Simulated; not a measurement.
Values are calculated unless marked as measured or tabulated.
Species: Hs6+. Configuration: [Rn] 5f14 6d2 (the NIST ground configuration). Code: a radial shooting solver on a logarithmic mesh with Libxc functionals. Model: scalar-relativistic Kohn-Sham, AM05, spin-unpolarised, spherical densities, point nucleus.

Unscreened Slater integrals over Kohn-Sham orbitals (hartree).

integral,value
"F0(6d,6d)",0.54948
"F2(6d,6d)",0.30159
"F4(6d,6d)",0.20592
"F0(6d,5f)",0.67018
"F2(6d,5f)",0.21828
"F4(6d,5f)",0.11309
"G1(6d,5f)",0.082820
"G3(6d,5f)",0.073634
"G5(6d,5f)",0.059195
"F0(6d,6p)",0.61260
"F2(6d,6p)",0.31334
"G1(6d,6p)",0.35663
"G3(6d,6p)",0.22738
"F0(6d,6s)",0.64558
"G2(6d,6s)",0.17399
"F0(5f,5f)",1.1373
"F2(5f,5f)",0.57769
"F4(5f,5f)",0.38372
"F6(5f,5f)",0.28450
"F0(5f,6p)",0.83449
"F2(5f,6p)",0.34628
"G2(5f,6p)",0.17857
"G4(5f,6p)",0.14055
"F0(5f,6s)",0.97312
"G3(5f,6s)",0.26989
"F0(6p,6p)",0.71863
"F2(6p,6p)",0.39664
"F0(6p,6s)",0.78478
"G1(6p,6s)",0.46783
"F0(6s,6s)",0.88632

Derived for the open shells (J is the average intra-shell exchange parameter used in DFT+U). 6d: Racah B = F2/49 - 5 F4/441 = 0.003820 hartree, C = 35 F4/441 = 0.01634 hartree, C/B = 4.28, F4/F2 = 0.683, J = (F2 + F4)/14 = 0.03625 hartree.

Cost: the run behind this needed 0.22 s on one thread (processor not recorded).
